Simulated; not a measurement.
Results of a calculation; reference values are marked as such.
Pa5+, 86 electrons, occupied as [Rn] (the NIST ground configuration). Level of theory: Dirac Kohn-Sham, PBE, spin-unpolarised, spherical densities, finite nucleus; Fermi nuclear charge, rms radius 5.6995 fm (a radial shooting solver on a logarithmic mesh with Libxc functionals).

Radial electron density D(r) = 4 pi r^2 rho(r):

r (bohr)  D(r) (e/bohr)
0.002378          61.82
0.003172          82.34
0.004265          105.2
0.005688          125.3
0.007648          138.3
0.0102            139.3
0.01371           130.1
0.01829           123.2
0.02459           134.2
0.03306           162.1
0.0441            175.5
0.05929           155.4
0.07908           142.1
0.1063            165.3
0.1418            157.0
0.1906            108.7
0.2543            113.8
0.3419            112.7
0.456             62.79
0.613             39.61
0.8176            30.26
1.099             15.89
1.478             9.445
1.971             4.669
2.65             0.9922
3.535           0.07646
4.752          0.001302

D(r) has 4 maxima, at r = 0.00905, 0.0427, 0.119, 0.296 bohr, and minima at 0.0183, 0.0754, 0.212 bohr, inside which lie 2.06, 10.90, 30.07 electrons.

The calculation behind this took 0.25 s (wall time) on one thread (processor not recorded).
